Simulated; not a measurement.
Species: Dy V. Configuration: [Xe] 4f8. Calculated with a radial shooting solver on a logarithmic mesh with Libxc functionals: scalar-relativistic Kohn-Sham, PBE, spin-polarised, spherical densities, point nucleus; open shells are filled with parallel spins first (spin-orbit coupling, left out, can overturn this in heavy ions).

Normalised radial functions P(r) = r R(r), r in bohr:

r          5p down   4f up  4f down
0.0008699   0.0009  0.0000   0.0000
0.001151    0.0014  0.0000   0.0000
0.001511    0.0023  0.0000   0.0000
0.001999    0.0036  0.0000   0.0000
0.002624    0.0058  0.0000   0.0000
0.003472    0.0093  0.0000   0.0000
0.004593    0.0148  0.0000   0.0000
0.006029    0.0232  0.0000   0.0000
0.007978    0.0364  0.0000   0.0000
0.01047     0.0553  0.0000   0.0000
0.01385     0.0830  0.0001   0.0001
0.01819     0.1188  0.0004   0.0004
0.02406     0.1630  0.0010   0.0010
0.03158     0.2060  0.0025   0.0025
0.04179     0.2336  0.0066   0.0065
0.05485     0.2185  0.0161   0.0159
0.07258     0.1310  0.0382   0.0377
0.09526    -0.0311  0.0832   0.0820
0.126      -0.2289  0.1719   0.1694
0.1668     -0.3365  0.3237   0.3190
0.2189     -0.2254  0.5394   0.5311
0.2896      0.1143  0.8058   0.7925
0.3802      0.4434  1.0396   1.0216
0.503       0.4499  1.1593   1.1407
0.6603      0.0293  1.1037   1.0897
0.8736     -0.5740  0.8987   0.8956
1.147      -0.9421  0.6343   0.6467
1.517      -0.9038  0.3740   0.3974
1.991      -0.5831  0.1824   0.2051
2.635      -0.2461  0.0665   0.0808
3.459      -0.0661  0.0174   0.0233
4.576      -0.0090  0.0026   0.0039

5p down: eigenvalue -68.241 eV, 3 radial nodes at r = 0.0911, 0.267, 0.669 bohr, <r> = 1.44 bohr, 90 % of the charge inside 2.08 bohr. 4f up: eigenvalue -57.048 eV, 0 radial nodes, <r> = 0.754 bohr, 90 % of the charge inside 1.26 bohr. 4f down: eigenvalue -51.943 eV, 0 radial nodes, <r> = 0.776 bohr, 90 % of the charge inside 1.31 bohr.

The calculation behind this took 0.26 s (wall time) on one thread of Arm Neoverse V2. The host was shared, so the time is rough.
